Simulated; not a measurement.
Results of a calculation; reference values are marked as such.
Species: Fe XIII. Configuration: [Ne] 3s1 3p2 4s1 (not the ground configuration).

Code: a radial shooting solver on a logarithmic mesh with Libxc functionals. Model: non-relativistic Kohn-Sham, LDA (Slater exchange, Perdew-Wang correlation), spin-polarised, spherical densities, point nucleus; open shells are filled with parallel spins first.

Energy parts (hartree):
| part | energy |
|---|---|
| total | -1192.49760 |
| kinetic | 1191.56684 |
| electron-nucleus | -2646.78830 |
| Hartree | 304.87617 |
| exchange-correlation | -42.15231 |

Orbitals (lengths in bohr, moments of r in powers of bohr; <r^-3> diverges for s and p1/2):
| orbital | occ. | eigenvalue (hartree) | <r^-3> |
|---|---|---|---|
| 1s up | 1 | -267.9478 | - |
| 1s down | 1 | -267.8418 | - |
| 2s up | 1 | -42.76466 | - |
| 2s down | 1 | -42.65226 | - |
| 2p up | 3 | -38.85803 | 471.3 |
| 2p down | 3 | -38.73770 | 471.7 |
| 3s up | 1 | -14.30147 | - |
| 3s down | 0 | -13.77398 | - |
| 3p up | 2 | -13.08629 | 92.93 |
| 3p down | 0 | -12.56889 | 93.42 |
| 4s up | 1 | -6.89426 | - |
| 4s down | 0 | -6.61508 | - |

The highest occupied level is 4s up at -187.60 eV. The configuration is held as typed, so some empty levels lie below it. The electron density at the nucleus is 1.187e+04 e/bohr^3. Spin moment in Bohr magnetons: 4. The spin density at the nucleus is 136.6 e/bohr^3 (1s -0.3, 2s -0.8, 3s 103.0, 4s 34.8), a Fermi contact field of 7.16e+03 T. Summed over all electrons, <r^2> = 4.384 bohr^2, which gives a Langevin (diamagnetic) susceptibility term of -3.47 x 10^-6 cm^3/mol. The density falls to 0.001 e/bohr^3 at r = 2.39 bohr. Virial ratio -V/T = 2.00078.

Cost: the calculation behind this took 0.1 s of wall time on one thread (processor not recorded).
